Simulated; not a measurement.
Program: an electronic-structure code. Geometries: PBE0-D4/def2-TZVP. ΔE: electronic, gas phase. CBS: MP2 limit from def2 TZ/QZ plus the TZ coupled-cluster correction, frozen cores. Functionals use def2-TZVPP. B3LYP here is the variant with VWN-RPA as its local correlation; programs differ in this. One conformer a species, not always the lowest.

Reaction (formal exchange of groups at a B–C bond): `CBC#CCC` + `CCCO` → `CBCCO` + `CC#CCC`

`CBC#CCC`:

Cartesian coordinates in Å:
```
C -0.136 2.311 -1.993
B -0.160 0.758 -2.126
C -0.075 -0.169 -0.945
C -0.007 -0.919 0.006
C 0.076 -1.796 1.157
C 0.196 -1.058 2.487
H 0.640 2.733 -2.643
H 0.003 2.687 -0.979
H -1.078 2.713 -2.390
H -0.259 0.268 -3.218
H 0.931 -2.468 1.016
H -0.809 -2.444 1.159
H -0.668 -0.411 2.649
H 0.254 -1.769 3.314
H 1.091 -0.435 2.504
```

`CCCO`:

Z-matrix (Å, degrees):
```
C
C 1 1.519
H 1 1.094 2 111.3
H 1 1.092 2 111.4 3 120.2
H 1 1.093 2 111.1 3 -119.8
C 2 1.516 1 112.3 3 59.4
H 2 1.097 1 109.7 3 -61.9
H 2 1.094 1 110.5 3 -179.1
O 6 1.412 2 113.3 1 177.5
H 6 1.101 2 109.8 1 -57.8
H 6 1.094 2 109.9 1 59.5
H 9 0.961 6 108.2 2 59.3
```

`CBCCO`:

Cartesian coordinates in Å:
```
C 0.293 0.234 1.958
B -0.199 1.040 0.719
C -0.248 0.503 -0.748
C 0.114 -0.946 -0.997
O 0.165 -1.290 -2.367
H 0.378 -0.847 1.829
H -0.291 0.451 2.857
H 1.303 0.614 2.184
H -0.523 2.187 0.886
H -1.254 0.722 -1.142
H 0.407 1.155 -1.346
H 1.114 -1.159 -0.609
H -0.582 -1.606 -0.459
H -0.678 -1.056 -2.765
```

`CC#CCC`:

Cartesian coordinates in Å:
```
C -0.200 -2.673 -0.563
C 0.135 -1.284 -0.311
C 0.418 -0.134 -0.103
C 0.732 1.263 0.155
C -0.491 2.085 0.552
H -0.036 -2.933 -1.612
H -1.249 -2.873 -0.330
H 0.411 -3.343 0.047
H 1.488 1.320 0.946
H 1.195 1.697 -0.738
H -1.244 2.065 -0.238
H -0.948 1.686 1.459
H -0.212 3.124 0.736
```

Question: Is it downhill or uphill in electronic energy at CCSD(T)/CBS, and by how much? (Estimate.)

Answer: The calculation gave: Uphill: ΔE = +0.42 eV.

Question: What do these levels give: r2SCAN-D4, ωB97X-V, ωB97M-V, B2PLYP, PBE, r2SCAN, B3LYP, SCS-MP2/def2-TZVPP, CCSD/def2-TZVPP, CCSD(T)/def2-TZVPP, HF/def2-QZVPP, SCS-MP2/def2-QZVPP? (Estimate.)

Answer: Computed: r2SCAN-D4 0.44, ωB97X-V 0.38, ωB97M-V 0.39, B2PLYP 0.45, PBE 0.43, r2SCAN 0.45, B3LYP 0.45, SCS-MP2/def2-TZVPP 0.44, CCSD/def2-TZVPP 0.41, CCSD(T)/def2-TZVPP 0.43, HF/def2-QZVPP 0.45, SCS-MP2/def2-QZVPP 0.43 eV.

Largest T1 diagnostic among the species: 0.012.

Wall times of runs on species here (12 to 15 atoms): PBE0-D4/def2-TZVPP single point (4 runs), 2.1 to 17 s each; B97M-V/def2-TZVPP single point (3 runs), 5.5 to 8 s each; wB97X-V/def2-TZVPP single point (4 runs), 5 to 38 s each; MP2/def2-QZVPP single point (4 runs), 20 to 90 s each; PBE0-D4/def2-TZVP relaxation (4 runs), 17 s to 1.7 min each; PBE0-D4/def2-TZVP vibrational analysis (3 runs), 2.4 to 3.1 min each. They ran on 2 to 4 threads of various AMD EPYC and Intel Xeon processors (where recorded). Some hosts were shared, and the program was a development build.
